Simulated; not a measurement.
Reactions of `C[CH2][AlH2]`.

Gas-phase electronic energies from the program, PBE0-D4/def2-TZVP geometries. CBS: MP2 limit from def2 TZ/QZ plus the TZ coupled-cluster correction, frozen cores. This one scheme is used for every species. Double bonds are as drawn, so ΔE can hold a change between cis and trans. For Mg, Se outer-core shells are correlated without core-valence functions, which leaves a few kJ/mol of doubt a bond. Scalar relativity is left out up to krypton. One conformer a species, not always the lowest.

```
                                                          reaction  MP2/CBS(def2) (kJ/mol)  CCSD/CBS(def2) (kJ/mol)  CCSD(T)/CBS(def2) (kJ/mol)
        `C[CH2][AlH2]` + `[SiH3][SeH]` → `CC[Se][SiH3]` + `[AlH3]`                      25                       30                          28
`C[CH2][AlH2]` + `N[SiH2][SiH3]` → `[AlH2][NH][SiH2][SiH3]` + `CC`                    -130                     -128                        -128
               `C[CH2][AlH2]` + `OBCCl` → `COBCCl` + `[CH3][AlH2]`                      50                       44                          45
       `C[CH2][AlH2]` + `C[Se]C(C)=O` → `C[Se][AlH2]` + `CCC(C)=O`                    -130                     -138                        -133
                                `C[CH2][AlH2]` → `[CH3][AlH][CH3]`                     -65                      -62                         -62
               `C[CH2][AlH2]` + `FCOCS` → `[AlH2][CH2]OCS` + `CCF`                      22                       21                          21
  `C[CH2][AlH2]` + `C[O][Mg][OH]` → `C[O][Mg][O]C` + `[CH3][AlH2]`                      46                       40                          41
             `C[CH2][AlH2]` + `C/C=C/S` → `C/C=C\[S][AlH2]` + `CC`                    -145                     -131                        -135
                 `C[CH2][AlH2]` + `N=CS` → `[AlH2]/[N]=C\S` + `CC`                    -114                     -109                        -109
```

Largest T1 diagnostic: 0.015, for `[AlH2]/[N]=C\S`.

Wall times of runs on species here (4 to 13 atoms): PBE0-D4/def2-TZVP relaxation (23 runs), 1.1 to 44 s each; PBE0-D4/def2-TZVP vibrational analysis (16 runs), 6 s to 3.2 min each. They ran on 2 to 4 threads of various AMD EPYC, Arm Neoverse and Intel Xeon processors (where recorded). Some hosts were shared with other jobs. The program was a development build.
